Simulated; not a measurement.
Values are calculated unless marked as measured or tabulated.
Species: Fr78+. Configuration: [He] 2s2 2p5 (the NIST ground configuration). Code: a radial shooting solver on a logarithmic mesh with Libxc functionals. Model: scalar-relativistic Kohn-Sham, PBE, spin-polarised, spherical densities, finite nucleus; open shells are filled with parallel spins first (spin-orbit coupling, left out, can overturn this in heavy ions); Fermi nuclear charge, rms radius 5.6951 fm.

Radial electron density D(r) = 4 pi r^2 rho(r):

r (bohr)   D(r) (e/bohr)   spin D(r)
0.0006419          8.570   -0.000174
0.0007966          11.67  -0.0000655
0.0009808          15.61    0.000242
0.001217           20.93     0.00102
0.001511           27.77     0.00277
0.00186            36.03     0.00634
0.002309           46.50      0.0140
0.002842           58.37      0.0288
0.003528           72.22      0.0593
0.004343           86.26       0.116
0.00539            100.2       0.229
0.00669            111.5       0.442
0.008237           117.8       0.812
0.01022            117.8        1.48
0.01259            111.5        2.56
0.01562            100.8        4.30
0.01923            91.59        6.71
0.02387            89.53        9.92
0.02963            98.09        13.4
0.03648            112.0        16.0
0.04527            120.1        16.9
0.05574            110.7        15.0
0.06917            81.53        10.8
0.08517            46.58        6.11
0.1057             18.59        2.45
0.1312             4.879       0.656
0.1615            0.8282       0.115
0.2005           0.07067      0.0102
0.2468          0.003180    0.000478

D(r) has 2 maxima, at r = 0.00921, 0.0456 bohr, and minima at 0.0224 bohr, inside which lie 2.06 electrons.

Cost: the run behind this took 0.12 s on one thread (processor not recorded).
